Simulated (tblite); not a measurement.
Record of a relaxation.

Compound: C4H11N3Si2.
SMILES with atom numbers: `[CH3:1][SiH:2]([CH3:3])[n:4]1[n:5][cH:6][c:7]([SiH3:8])[n:9]1` (hydrogens: H10, H11, H12 on C1; H13 on Si2; H14, H15, H16 on C3; H17 on C6; H18, H19, H20 on Si8)

Computed with GFN2-xTB (tblite), gas phase: L-BFGS steps from a force-field or distance-geometry start until the largest atomic force falls under 0.01 eV/Å. 3 of its 117 geometries are shown.

Step 0: E = -717.4551 eV, largest atomic force 3.115 eV/Å
```
atom  x, y, z in Å  |  force x, y, z in eV/Å
C1     -2.761   -1.364   -0.058   -1.891  -0.793   0.727
Si2    -1.809    0.100   -0.654    0.410   0.684  -0.598
C3     -2.040    1.552    0.526    1.040   0.056   0.514
N4     -0.048   -0.184   -0.781    3.077  -0.405   0.262
N5      0.625   -0.883   -1.681    0.502  -1.094  -1.757
C6      1.946   -0.840   -1.402   -1.316  -0.296  -0.644
C7      2.099   -0.083   -0.250   -1.990   0.217   0.161
Si8     3.654    0.337    0.649    0.716   0.243   0.248
N9      0.852    0.279    0.092   -0.225   1.319   1.624
H10    -2.538   -1.595    1.010   -0.031  -0.251  -0.954
H11    -3.853   -1.037   -0.046    1.208  -0.447  -0.020
H12    -2.735   -2.249   -0.722    0.212   0.440   0.721
H13    -2.383    0.503   -1.938    0.334  -0.059  -0.327
H14    -1.116    2.167    0.396   -0.987  -0.079   0.301
H15    -2.951    2.136    0.298    0.720  -0.385   0.483
H16    -1.999    1.150    1.572   -0.379   0.751  -0.862
H17     2.772   -1.300   -1.950   -1.022   0.115   0.014
H18     3.447    0.301    2.101    0.019  -0.016  -0.119
H19     4.144    1.659    0.210   -0.131  -0.100   0.088
H20     4.689   -0.636    0.214   -0.266   0.101   0.140
```

Step 58: E = -718.1506 eV, largest atomic force 0.043 eV/Å
```
atom  x, y, z in Å  |  force x, y, z in eV/Å
C1     -2.642   -1.395   -0.102   -0.003  -0.008   0.000
Si2    -1.796    0.209   -0.668   -0.029  -0.011   0.019
C3     -1.976    1.642    0.556   -0.006  -0.004  -0.004
N4     -0.056   -0.113   -0.730   -0.014  -0.020  -0.009
N5      0.480   -0.910   -1.642    0.008  -0.013  -0.012
C6      1.767   -0.931   -1.371    0.002  -0.004   0.010
C7      2.005   -0.111   -0.246   -0.007   0.003   0.014
Si8     3.589    0.321    0.646    0.020  -0.002  -0.009
N9      0.829    0.379    0.118   -0.014   0.017  -0.019
H10    -2.321   -1.692    0.893    0.003   0.021  -0.002
H11    -3.722   -1.286   -0.081    0.012   0.000  -0.001
H12    -2.404   -2.210   -0.780   -0.007   0.003   0.003
H13    -2.171    0.538   -2.048    0.032   0.026   0.012
H14    -1.233    2.411    0.368   -0.016  -0.006  -0.006
H15    -2.958    2.099    0.486    0.000  -0.007   0.011
H16    -1.838    1.305    1.580    0.000   0.002  -0.012
H17     2.462   -1.503   -1.950   -0.003   0.006  -0.003
H18     3.366    0.302    2.091    0.002  -0.002  -0.017
H19     4.038    1.646    0.211    0.006   0.001   0.010
H20     4.579   -0.689    0.257    0.014  -0.003   0.015
```

Step 116: E = -718.1568 eV, largest atomic force 0.009 eV/Å
```
atom  x, y, z in Å  |  force x, y, z in eV/Å
C1     -2.651   -1.374   -0.158   -0.002   0.001   0.001
Si2    -1.788    0.235   -0.675   -0.002  -0.005  -0.004
C3     -2.006    1.633    0.583    0.002  -0.001  -0.005
N4     -0.050   -0.108   -0.708    0.003  -0.001  -0.002
N5      0.471   -0.958   -1.581    0.006  -0.003   0.001
C6      1.759   -0.983   -1.313   -0.003   0.004   0.002
C7      2.013   -0.109   -0.233   -0.001  -0.001  -0.003
Si8     3.617    0.324    0.625   -0.003   0.001  -0.002
N9      0.845    0.415    0.110    0.001  -0.001   0.000
H10    -2.374   -1.663    0.853   -0.004  -0.008  -0.003
H11    -3.731   -1.271   -0.188    0.000  -0.001  -0.001
H12    -2.376   -2.190   -0.820    0.002   0.005   0.005
H13    -2.119    0.619   -2.052    0.000   0.002   0.006
H14    -1.482    2.530    0.268    0.002   0.005  -0.001
H15    -3.055    1.885    0.707    0.002   0.003   0.004
H16    -1.610    1.352    1.554    0.001  -0.004   0.000
H17     2.443   -1.591   -1.868   -0.002  -0.001   0.000
H18     3.413    0.347    2.072   -0.004   0.000   0.000
H19     4.085    1.629    0.152    0.002   0.004   0.000
H20     4.589   -0.713    0.261    0.001  -0.001   0.003
```

Task: Summarise the path.

Result: The energy falls by 67.71 kJ/mol from step 0 to step 116; nine tenths of that is first reached at step 10. It falls at every step. The largest force goes from 3.115 to 0.009 eV/Å. Among the bonds C1–H11 changes most, from 1.140 to 1.085 Å; the atoms move by 0.276 Å rms after alignment.

Task: Follow the three bonds and two angles with the largest change from start to end.

Result: 
```csv
step,E above end (kJ/mol),largest force (eV/Å),C1–H11 (Å),C1–Si2 (Å),C3–H16 (Å),Si2–N4–N5 (°),C1–Si2–N4 (°)
0,67.71,3.115,1.140,1.845,1.122,129.3,113.9
5,13.33,0.407,1.087,1.897,1.082,126.0,115.4
10,6.23,0.195,1.087,1.908,1.087,125.5,113.7
15,3.65,0.127,1.087,1.899,1.087,123.5,113.2
20,2.62,0.067,1.087,1.900,1.086,122.7,112.1
25,2.17,0.091,1.085,1.898,1.088,122.2,110.3
30,1.75,0.050,1.086,1.899,1.086,121.7,109.3
35,1.49,0.059,1.085,1.896,1.087,122.0,108.5
40,1.24,0.030,1.086,1.899,1.086,122.5,108.3
45,1.12,0.034,1.085,1.898,1.086,122.5,108.0
50,0.98,0.052,1.086,1.899,1.087,122.7,108.0
55,0.71,0.068,1.085,1.897,1.085,122.3,106.8
61,0.52,0.041,1.085,1.898,1.087,122.2,107.0
66,0.44,0.029,1.086,1.899,1.086,122.2,106.6
71,0.40,0.024,1.085,1.898,1.086,122.2,106.5
76,0.35,0.020,1.086,1.899,1.086,122.1,106.5
81,0.30,0.026,1.085,1.897,1.086,122.1,106.4
86,0.24,0.023,1.085,1.898,1.086,122.2,106.4
91,0.20,0.023,1.085,1.898,1.086,121.9,106.3
96,0.16,0.022,1.085,1.898,1.087,121.8,106.7
101,0.12,0.018,1.085,1.898,1.086,121.5,106.9
106,0.06,0.022,1.085,1.898,1.087,121.2,106.6
111,0.02,0.014,1.085,1.898,1.086,121.3,106.6
116,0.00,0.009,1.085,1.898,1.086,121.5,106.7
```
